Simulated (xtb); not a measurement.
xtb input (GFN1-xTB):

```bash
xtb mol.xyz --gfn 1 --sp --chrg -1 --uhf 0
```
mol.xyz:
```
8

C     -2.43277278     0.10579874    -0.05190472
C     -0.99922782     0.58830399    -0.06370154
C     -0.11162489    -0.35959088     0.02596769
Cl     1.76201171    -0.03261829     0.03417021
H     -2.95616935     0.42684390    -0.96185182
H     -2.98740826     0.56219915     0.77821323
H     -2.57697373    -0.99583124     0.03119948
H     -0.17189485    -1.44577189     0.10937695
```

Output:

```
-----------------------------------------------------------
     |                   =====================                   |
     |                           x T B                           |
     |                   =====================                   |
     |                         S. Grimme                         |
     |          Mulliken Center for Theoretical Chemistry        |
     |                    University of Bonn                     |
      -----------------------------------------------------------

   xtb is free software: you can redistribute it and/or modify it under
   the terms of the GNU Lesser General Public License as published by
   the Free Software Foundation, either version 3 of the License, or
   (at your option) any later version.

   xtb is distributed in the hope that it will be useful,
   but WITHOUT ANY WARRANTY; without even the implied warranty of
   MERCHANTABILITY or FITNESS FOR A PARTICULAR PURPOSE.  See the
   GNU Lesser General Public License for more details.

   Cite this work as:
   * C. Bannwarth, E. Caldeweyher, S. Ehlert, A. Hansen, P. Pracht,
     J. Seibert, S. Spicher, S. Grimme, WIREs Comput. Mol. Sci., 2020, 11,
     e01493. DOI: 10.1002/wcms.1493

   for GFN2-xTB:
   * C. Bannwarth, S. Ehlert and S. Grimme., J. Chem. Theory Comput., 2019,
     15, 1652-1671. DOI: 10.1021/acs.jctc.8b01176
   for GFN1-xTB:
   * S. Grimme, C. Bannwarth, P. Shushkov, J. Chem. Theory Comput., 2017,
     13, 1989-2009. DOI: 10.1021/acs.jctc.7b00118
   for GFN0-xTB:
   * P. Pracht, E. Caldeweyher, S. Ehlert, S. Grimme, ChemRxiv, 2019, preprint.
     DOI: 10.26434/chemrxiv.8326202.v1
   for GFN-FF:
   * S. Spicher and S. Grimme, Angew. Chem. Int. Ed., 2020, 59, 15665-15673.
     DOI: 10.1002/anie.202004239

   for ALPB and GBSA implicit solvation:
   * S. Ehlert, M. Stahn, S. Spicher, S. Grimme, J. Chem. Theory Comput.,
     2021, 17, 4250-4261. DOI: 10.1021/acs.jctc.1c00471

   for ddCOSMO and CPCM-X implicit solvation:
   * M. Stahn, S. Ehlert, S. Grimme, J. Phys. Chem. A,
     2023, XX, XXXX-XXXX. DOI: 10.1021/acs.jpca.3c04382

   for DFT-D4:
   * E. Caldeweyher, C. Bannwarth and S. Grimme, J. Chem. Phys., 2017,
     147, 034112. DOI: 10.1063/1.4993215
   * E. Caldeweyher, S. Ehlert, A. Hansen, H. Neugebauer, S. Spicher,
     C. Bannwarth and S. Grimme, J. Chem. Phys., 2019, 150, 154122.
     DOI: 10.1063/1.5090222
   * E. Caldeweyher, J.-M. Mewes, S. Ehlert and S. Grimme, Phys. Chem. Chem. Phys.
     2020, 22, 8499-8512. DOI: 10.1039/D0CP00502A

   for sTDA-xTB:
   * S. Grimme and C. Bannwarth, J. Chem. Phys., 2016, 145, 054103.
     DOI: 10.1063/1.4959605

   in the mass-spec context:
   * V. Asgeirsson, C. Bauer and S. Grimme, Chem. Sci., 2017, 8, 4879.
[...]
        29                          0.9337039              25.4074
      -------------------------------------------------------------
                  HL-Gap            0.1296111 Eh            3.5269 eV
             Fermi-level           -0.0747162 Eh           -2.0331 eV

 SCC (total)                   0 d,  0 h,  0 min,  0.003 sec
 SCC setup                      ...        0 min,  0.000 sec (  1.648%)
 Dispersion                     ...        0 min,  0.000 sec (  0.749%)
 classical contributions        ...        0 min,  0.000 sec (  0.381%)
 integral evaluation            ...        0 min,  0.001 sec ( 23.234%)
 iterations                     ...        0 min,  0.001 sec ( 33.437%)
 molecular gradient             ...        0 min,  0.001 sec ( 38.610%)
 printout                       ...        0 min,  0.000 sec (  1.735%)

         :::::::::::::::::::::::::::::::::::::::::::::::::::::
         ::                     SUMMARY                     ::
         :::::::::::::::::::::::::::::::::::::::::::::::::::::
         :: total energy             -12.874784875295 Eh    ::
         :: gradient norm              0.013088456884 Eh/a0 ::
         :: HOMO-LUMO gap              3.526897440218 eV    ::
         ::.................................................::
         :: SCC energy               -13.006910624180 Eh    ::
         :: -> electrostatic           0.106783279829 Eh    ::
         :: repulsion energy           0.134364438293 Eh    ::
         :: dispersion energy         -0.002238689408 Eh    ::
         :: halogen bond corr.         0.000000000000 Eh    ::
         :: add. restraining           0.000000000000 Eh    ::
         :: total charge              -1.000000000000 e     ::
         :::::::::::::::::::::::::::::::::::::::::::::::::::::

           -------------------------------------------------
          |                Property Printout                |
           -------------------------------------------------

    * Orbital Energies and Occupations

         #    Occupation            Energy/Eh            Energy/eV
      -------------------------------------------------------------
         1        2.0000           -0.6838545             -18.6086
         2        2.0000           -0.4363886             -11.8747
         3        2.0000           -0.4058336             -11.0433
         4        2.0000           -0.3563099              -9.6957
         5        2.0000           -0.3357431              -9.1360
         6        2.0000           -0.3285138              -8.9393
         7        2.0000           -0.3213382              -8.7441
         8        2.0000           -0.2947214              -8.0198
         9        2.0000           -0.2804267              -7.6308
        10        2.0000           -0.2692327              -7.3262
        11        2.0000           -0.1980865              -5.3902
        12        2.0000           -0.1395217              -3.7966 (HOMO)
        13                         -0.0099106              -0.2697 (LUMO)
        14                          0.0085657               0.2331
        15                          0.0606454               1.6502
        16                          0.1030946               2.8053
Note: The following floating-point exceptions are signalling: IEEE_DENORMAL
normal termination of xtb
        17                          0.1193078               3.2465
        18                          0.1361995               3.7062
        19                          0.1806291               4.9152
        20                          0.1809591               4.9241
        21                          0.1865791               5.0771
        22                          0.1985631               5.4032
        23                          0.2783572               7.5745
       ...                                ...                  ...
        29                          0.9337039              25.4074
      -------------------------------------------------------------
                  HL-Gap            0.1296111 Eh            3.5269 eV
             Fermi-level           -0.0747162 Eh           -2.0331 eV

  Mulliken/CM5 charges         n(s)   n(p)   n(d)
     1C    -0.01328 -0.15282   0.990  3.024  0.000
     2C    -0.44921 -0.46184   1.304  3.145  0.000
     3C     0.09759  0.04786   1.059  2.843  0.000
     4Cl   -0.46895 -0.47232   1.971  5.498 -0.000
     5H    -0.03655  0.01404   1.037  0.000  0.000
     6H    -0.03655  0.01404   1.037  0.000  0.000
     7H    -0.04142  0.00771   1.041  0.000  0.000
     8H    -0.05164  0.00334   1.052  0.000  0.000

Wiberg/Mayer (AO) data.
largest (>0.10) Wiberg bond orders for each atom

 ---------------------------------------------------------------------------
     #   Z sym  total        # sym  WBO       # sym  WBO       # sym  WBO
 ---------------------------------------------------------------------------
     1   6 C    3.986 --     2 C    0.989     6 H    0.979     5 H    0.979
                             7 H    0.972
     2   6 C    3.205 --     3 C    2.057     1 C    0.989
     3   6 C    3.797 --     2 C    2.057     8 H    0.966     4 Cl   0.701
     4  17 Cl   0.810 --     3 C    0.701
     5   1 H    1.043 --     1 C    0.979
     6   1 H    1.043 --     1 C    0.979
     7   1 H    1.010 --     1 C    0.972
     8   1 H    1.015 --     3 C    0.966
 ---------------------------------------------------------------------------

Topologies differ in total number of bonds
Writing topology from bond orders to xtbtopo.mol

 dipole moment from electron density (au)
     X       Y       Z
  -0.2767  -1.1016   0.0807  total (Debye):    2.894

           -------------------------------------------------
          | TOTAL ENERGY              -12.874784875295 Eh   |
          | GRADIENT NORM               0.013088456884 Eh/α |
          | HOMO-LUMO GAP               3.526897440218 eV   |
           -------------------------------------------------

------------------------------------------------------------------------
------------------------------------------------------------------------
 total:
 SCF:
```
